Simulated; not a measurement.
Results at the PBE0-D4/def2-TZVP geometry: LUMO energy (B3LYP/def2-TZVPP) -1.21 eV; HOMO–LUMO gap (PBE0/def2-TZVPP) 8.00 eV; HOMO–LUMO gap (ωB97M-V/def2-TZVPP) 12.36 eV.

Each molecule was computed in one conformer, which needn't be the lowest.

Task: Which molecule gave them?
A. `C1=NCO[SiH2]1`
B. `C[Si](C)(O)Cl`
C. `O[SiH2]F`
D. `CO[SiH2]C#N`

Result: D. The others give `C1=NCO[SiH2]1`: -1.21, 6.60, 11.12; `C[Si](C)(O)Cl`: 0.36, 9.10, 12.77; `O[SiH2]F`: 0.03, 9.69, 13.54.

B3LYP here is the variant with VWN-RPA as its local correlation; programs differ in this.

Wall times of runs on species here: PBE0-D4/def2-TZVP vibrational analysis (3 runs), 38 s to 3.2 min each. They ran on 2 to 4 threads of Arm Neoverse N1 or Arm Neoverse V2 (where recorded). Some shared hosts; development build.
